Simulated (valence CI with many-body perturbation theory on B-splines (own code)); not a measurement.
# Cf LXXXV in brief

Level of theory: relativistic CI+MBPT: four valence electrons over a frozen Dirac-Fock core [Ne], a basis of 11 s, 11 p, 10 d, 8 f, 5 g, 2 h functions for each j, with the one-electron correlation potential Σ1, the two-electron term Σ2, the three-electron term Σ3, Breit, model QED; selected CI, second order for the rest, scaled by the run's own slope (own B-spline code, finite nucleus).

No measured spectrum was set against this ion. As an estimate, large intervals hold to a few tenths of a per cent, small ones and those within an open d or f shell to about a per cent. Among the levels kept, up to 600 cm⁻¹ of a level comes from second order outside the variational space, and about a tenth of that is noise between levels of different J, which matters for small intervals.

Levels are named by their leading jj configuration (3d3/2^4 stands for four electrons in 3d with j = 3/2), which in mixed levels can hold well under half, so a name can repeat and another be missing.

Rates and lifetimes use the calculated energies. Strong lines usually hold to 10 to 20 %, long lifetimes can be off by a factor of two.

**Question.** What is the ground level?

**Answer.** (3s^2 3p1/2^2) J=0, composition 67 % 3s2.3p2 3P + 32 % 3s2.3p2 1S.

**Question.** Where does the other parity begin?

**Answer.** At (3s 3p1/2^2 3p3/2) J=2, 13743 × 10³ cm⁻¹.

**Question.** What is the ionisation energy?

**Answer.** 13450 eV; NIST lists 13450 ± 200 eV (theoretical).

**Question.** How well does LS coupling describe the low levels?

**Answer.** Among the lowest 20 levels the leading LS term, summed over configurations, holds 58 % on average. For single configurations the figures are 54 % in LS and 91 % in jj coupling. Terms mix most in the J = 2 level at 19081 × 10³ cm⁻¹, where the leading one holds 26 %.

**Question.** Name the longest-lived excited levels whose lifetime is computed, and their main decay.

**Answer.** (3s^2 3p1/2 3p3/2) J=2 at 11632 × 10³ cm⁻¹ lives 879 ps, mostly by E2 to (3s^2 3p1/2^2) J=0.

Time and hardware: the run behind this needed 3.2 min of wall time on one thread of Intel Xeon Platinum 8175M (Skylake/Cascade Lake). The host was shared with other jobs, which can slow a run.
